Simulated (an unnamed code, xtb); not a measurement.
## C4H7NSi: 3 structures ranked

3 gas-phase structures of C4H7NSi, from a drawn sample of its isomers (lower ones may exist). Each was relaxed with GFN2-xTB:

A. `NC1=CC=C[SiH2]1`, a singlet
B. `NC1=C[SiH2]C=C1`, a singlet
C. `N[SiH]1C=CC=C1`, a singlet

Problem. Estimate their order in r2SCAN-D4/def2-SVP energy at these geometries, lowest first.

Solution. Calculated order at r2SCAN-D4/def2-SVP: C (0.0), B (46.3), A (60.8) kJ/mol.

Energies above the lowest of each column, in kJ/mol; the last columns are at B3LYP-D3(BJ)/def2-SVP geometries:

| structure | GFN2-xTB | HF/STO-3G | r2SCAN-D4/def2-SVP | B3LYP-D3(BJ)/def2-SVP | CCSD(T)/def2-SVP + ΔMP2/def2-TZVPP |
| --- | --- | --- | --- | --- | --- |
| C | 0.0 | 0.0 | 0.0 | 0.0 | 0.0 |
| B | 13.1 | 56.9 | 46.3 | 49.4 | 78.5 |
| A | 20.3 | 64.5 | 60.8 | 62.8 | 100.7 |

Every level run on C puts it lowest or level with the lowest. Flexible structures stand in one conformer each, not always the lowest. The ΔMP2 step shifts differences by up to 23.3 kJ/mol, which makes them less sure. ΔMP2 is the change of the MP2 energy from the smaller to the larger basis.

Programs: unnamed code, xtb 6.7.1.

Wall time of the runs with 13 atoms in the input: unnamed code (15 runs), 0.16 to 15 s each. They ran on 2 threads of Intel Xeon 6975P-C (Granite Rapids). The times give a sense of scale. The hosts were shared, so the times are rough. The unnamed code was a development build.
